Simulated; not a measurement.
Species: Bh+. Configuration: [Rn] 5f14 6d4 7s2. Method: scalar-relativistic Kohn-Sham, LDA (Slater exchange, Perdew-Wang correlation), spin-unpolarised, spherical densities, finite nucleus; Fermi nuclear charge, rms radius 5.97 fm (estimated from 0.836 A^(1/3) + 0.57 fm); computed with a radial shooting solver on a logarithmic mesh with Libxc functionals.

Normalised radial functions P(r) = r R(r), r in bohr:

| r | 5p | 6d |
|---|---|---|
| 0.001197 | 0.0145 | 0.0000 |
| 0.001635 | 0.0234 | 0.0001 |
| 0.002233 | 0.0374 | 0.0002 |
| 0.003051 | 0.0593 | 0.0003 |
| 0.004135 | 0.0920 | 0.0007 |
| 0.005649 | 0.1417 | 0.0016 |
| 0.007717 | 0.2119 | 0.0036 |
| 0.01054 | 0.3034 | 0.0076 |
| 0.0144 | 0.4063 | 0.0159 |
| 0.01968 | 0.4891 | 0.0318 |
| 0.02688 | 0.4896 | 0.0595 |
| 0.03673 | 0.3250 | 0.1012 |
| 0.05017 | -0.0458 | 0.1500 |
| 0.06854 | -0.5004 | 0.1779 |
| 0.09364 | -0.6782 | 0.1358 |
| 0.1279 | -0.2164 | -0.0086 |
| 0.1734 | 0.6329 | -0.1864 |
| 0.2369 | 0.9268 | -0.2277 |
| 0.3236 | -0.0241 | -0.0029 |
| 0.4421 | -1.3143 | 0.3038 |
| 0.6039 | -1.5423 | 0.3090 |
| 0.8251 | -0.8404 | -0.0819 |
| 1.127 | -0.2347 | -0.5511 |
| 1.54 | -0.0315 | -0.7734 |
| 2.104 | -0.0017 | -0.6941 |
| 2.874 | 0.0000 | -0.4543 |
| 3.926 | 0.0000 | -0.2151 |
| 5.364 | 0.0000 | -0.0675 |
| 7.328 | 0.0000 | -0.0123 |

5p: eigenvalue -399.97 eV, 3 radial nodes at r = 0.0486, 0.139, 0.322 bohr, <r> = 0.569 bohr, 90 % of the charge inside 0.807 bohr. 6d: eigenvalue -13.275 eV, 3 radial nodes at r = 0.126, 0.324, 0.783 bohr, <r> = 2.05 bohr, 90 % of the charge inside 3.12 bohr.

Cost: the run behind this took 0.24 s of wall time on one thread of Arm Neoverse N1. The host was shared with other jobs.
